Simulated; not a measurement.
Consider the ligand exchange at a B–C bond: `C[BH][ZnH]` + HCl → `Cl[BH][ZnH]` + CH₄.

Program: an electronic-structure code. Geometries: PBE0-D4/def2-TZVP. ΔE: electronic, gas phase. CBS: MP2 limit from def2 TZ/QZ plus the TZ coupled-cluster correction, frozen cores. This one scheme is used for every species. Scalar relativity is left out up to krypton.

```json
{"species": "`C[BH][ZnH]`", "CCSD(T)/CBS(def2) energy (Eh)": "-1844.18606"}
{"species": "HCl", "CCSD(T)/CBS(def2) energy (Eh)": "-460.38127"}
{"species": "`Cl[BH][ZnH]`", "CCSD(T)/CBS(def2) energy (Eh)": "-2264.14522"}
{"species": "CH₄", "CCSD(T)/CBS(def2) energy (Eh)": "-40.46206"}
```

(1) Work out ΔE.

Largest T1 diagnostic among the species: 0.015.

Answers

(1) ΔE = (-2264.14522) + (-40.46206) − (-1844.18606) − (-460.38127) = -0.03995 Eh = -104.9 kJ/mol.

At CCSD(T), def2-SVP lies −8.8 kJ/mol from the extrapolated value and def2-TZVPP +0.4 kJ/mol. Leaving LDA and LC-ωPBE aside and taking each functional with its dispersion term where it has one, the values, not all of them listed here, spread over 4.1 kJ/mol, from B2PLYP to CAM-B3LYP-D4. LDA lies +5.5 kJ/mol from PBE without D4.

Wall times of runs on species here (2 to 8 atoms): CCSD(T)/def2-SVP single point (2 runs), 0.1 to 0.2 s each; PBE0-D4/def2-TZVP vibrational analysis (4 runs), 1.5 s to 1.7 min each. They ran on 2 threads of Arm Neoverse V1 (where recorded). Some hosts were shared, and the program was a development build.
